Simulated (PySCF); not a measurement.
**C2H9BSi: core ionisation energies**

BMe2(SiH3), C2H9BSi.
Z-matrix (Å and degrees, PBE0-D3(BJ)/def2-SVP geometry), rows numbered from 1:
```
B 
C   1  1.5670
H   2  1.1011  1  115.25
H   2  1.1033  1  111.95  3  -125.92
H   2  1.1074  1  107.26  3   120.24
C   1  1.5680  2  120.38  3    -7.24
H   6  1.1072  1  107.26  2    63.91
H   6  1.1051  1  110.04  2   -49.43
H   6  1.0991  1  116.95  2  -174.51
Si  1  2.0354  2  120.77  3   173.36
H  10  1.5021  1  109.85  2   119.13
H  10  1.4992  1  115.27  2    -2.51
H  10  1.5020  1  109.83  2  -124.11
```

Method: delta-SCF UKS SCAN, pcX-2 on the ionised atom, pcseg-1 elsewhere, spin-free X2C in PySCF 2.14.0. Vertical ΔSCF values, vacuum level as zero.

**Question.** Give the core binding energies atom by atom.

**Answer.** 
```tsv
atom(s)	environment	level	binding energy (eV)	2p1/2 (eV)	count
B1	boron bonded to 2 C and Si	B 1s	195.61	–	1
C2/C6	carbon bonded to B and 3 H	C 1s	290.17	–	2
Si10	silicon bonded to B and 3 H	Si 2p3/2	106.07	106.69	1
Si10	silicon bonded to B and 3 H	Si 1s	1845.77	–	1
```

**Question.** Which effective nuclear charge Zeff reproduces each element's mean 1s value in the hydrogen-like formula E = 13.606 eV × Zeff²?

**Answer.** B (Z = 5): mean 195.6 eV, Zeff = 3.79, Z − Zeff = 1.21; C (Z = 6): mean 290.2 eV, Zeff = 4.62, Z − Zeff = 1.38; Si (Z = 14): mean 1845.8 eV, Zeff = 11.65, Z − Zeff = 2.35. Means run over the listed sites, weighted by atom count.

**Question.** Which photon energy gives electrons from C 1s of C2/C6 a kinetic energy of 50 eV, and what is their de Broglie wavelength?

**Answer.** hν = 290.17 + 50 = 340.17 eV, recoil neglected; λ = 12.264 Å/√(E/eV) = 1.73 Å.

One atom of each set of topologically equivalent atoms was ionised and stands for the set; in this conformer not all members are related by symmetry, and their own values weren't computed. Spin–orbit coupling isn't in the SCF: each 2p doublet comes from a relaxed spin-free hole plus a matrix of the shell (mean-field spin–orbit coupling and the ground-state 2p splitting), with 2p3/2 averaged over its two sublevels. 2p1/2 minus 2p3/2 (ligand field included): Si 0.62 eV. Geometry: PBE0-D3(BJ)/def2-SVP; no solvent, vibrations or thermal averaging.

The PySCF run behind this (13 atoms in its input) needed 36 s on one thread of Arm Neoverse N1, with a peak memory of 0.45 GiB. The host was shared, so the time is rough.
